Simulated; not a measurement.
Reactions of `CC(C)[Si]Cl`.

Gas-phase electronic energies from the program, PBE0-D4/def2-TZVP geometries. CCSD(T)/CBS is the MP2 limit (def2-TZVPP, def2-QZVPP) plus CCSD(T) − MP2 in def2-TZVPP, frozen cores. This one scheme is used for every species. DFT in def2-TZVPP. B3LYP here is the variant with VWN-RPA as its local correlation; programs differ in this. def2 core potentials past Kr. For In, Sn outer-core shells are correlated without core-valence functions, which leaves a few kJ/mol of doubt a bond. Each species was taken in one conformer, which may not be the lowest.

```tsv
reaction	ωB97X-V (kJ/mol)	B3LYP-D4 (kJ/mol)
`CC(C)[Si]Cl` + `CCCCSC` → `CS[Si]Cl` + `CCCCC(C)C`	-123	-128
`CC(C)[Si]Cl` + `[OH][AlH][Cl]` → `CC(C)[O][AlH][Cl]` + `[SiH]Cl`	62	64
`CC(C)[Si]Cl` + `CNBN` → `CC(C)[Si]N` + `CNBCl`	17	21
`CC(C)[Si]Cl` + `COC(C)=O` → `C[Si]Cl` + `CC(=O)OC(C)C`	-41	-38
`CC(C)[Si]Cl` + `F[CH2][SnH2][F]` → `C[CH](F)[SnH2][F]` + `CC[Si]Cl`	-18	-18
`CC(C)[Si]Cl` + `COC(C)=O` → `CO[Si]Cl` + `CC(=O)C(C)C`	-110	-113
`CC(C)[Si]Cl` + `C[CH2][InH2]` → `CC[Si]Cl` + `C[CH](C)[InH2]`	5	5
```

Question: Give the CCSD(T)/CBS values in the same order. (An estimate is asked.)

Answer: Computed: -127, 71, 16, -40, -17, -115, 3 kJ/mol.

Largest T1 diagnostic: 0.014, for `COC(C)=O`.

Wall times of runs on species here: PBE0-D4/def2-TZVP vibrational analysis (15 runs), 11 s to 10 min each. They ran on 2 to 4 threads of various AMD EPYC and Arm Neoverse processors (where recorded), plus one NVIDIA H100 GPU for one of the runs. Some shared hosts and GPUs; development build.
